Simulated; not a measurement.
Results of a calculation; reference values are marked as such.
Hs9+, configuration [Rn] 5f13.

Level of theory: scalar-relativistic Kohn-Sham, LDA (Slater exchange, VWN5 correlation), spin-polarised, spherical densities, finite nucleus; open shells are filled with parallel spins first (spin-orbit coupling, left out, can overturn this in heavy ions); Fermi nuclear charge, rms radius 5.97 fm (estimated from 0.836 A^(1/3) + 0.57 fm) (a radial shooting solver on a logarithmic mesh with Libxc functionals).

Energy parts (hartree):
| part | energy |
|---|---|
| total | -42485.3242 |
| kinetic | 54545.8885 |
| electron-nucleus | -111255.1013 |
| Hartree | 14835.5148 |
| exchange-correlation | -611.6261 |

Orbitals (lengths in bohr, moments of r in powers of bohr; r(90%) holds 90 % of the orbital's charge):
orbital,occ.,eigenvalue (hartree),r(90%)
1s down,1,-6399.330,0.0199
1s up,1,-6399.330,0.0199
2s up,1,-1283.565,0.0696
2s down,1,-1283.565,0.0696
2p up,3,-990.6864,0.0717
2p down,3,-990.6857,0.0717
3s up,1,-343.9000,0.169
3s down,1,-343.8916,0.169
3p up,3,-265.3018,0.185
3p down,3,-265.2927,0.185
3d up,5,-213.6725,0.175
3d down,5,-213.6648,0.175
4s up,1,-99.47892,0.350
4s down,1,-99.47263,0.350
4p up,3,-73.99277,0.392
4p down,3,-73.98695,0.392
4d up,5,-54.33762,0.413
4d down,5,-54.33118,0.413
4f up,7,-35.51771,0.408
4f down,7,-35.50891,0.408
5s up,1,-28.34358,0.685
5s down,1,-28.32065,0.684
5p up,3,-19.91485,0.791
5p down,3,-19.88764,0.791
5d up,5,-12.86535,0.914
5d down,5,-12.83667,0.914
6s up,1,-8.50985,1.40
6s down,1,-8.48952,1.40
5f up,7,-6.35626,1.17
5f down,6,-6.32915,1.17
6p up,3,-6.20459,1.69
6p down,3,-6.19062,1.69

The highest occupied level is 6p down at -168.46 eV. The density falls to 0.001 e/bohr^3 at r = 2.52 bohr. Summed over all electrons, <r^2> = 31.05 bohr^2, which gives a Langevin (diamagnetic) susceptibility term of -24.6 x 10^-6 cm^3/mol. For comparison, the ionisation energy in NIST's Atomic Spectra Database is 174 eV (theoretical). In exact Kohn-Sham theory the highest level is minus the ionisation energy, but local and semilocal functionals leave it too shallow, through self-interaction and a potential that decays too fast; potentials with the right tail come closer. The spin density at the nucleus is -8.39 e/bohr^3 (1s -0.01, 2s -2.95, 3s -12.02, 4s 8.28, 5s -29.95, 6s 28.26).

Run time: the run behind this took 0.34 s of wall time on one thread (processor not recorded).
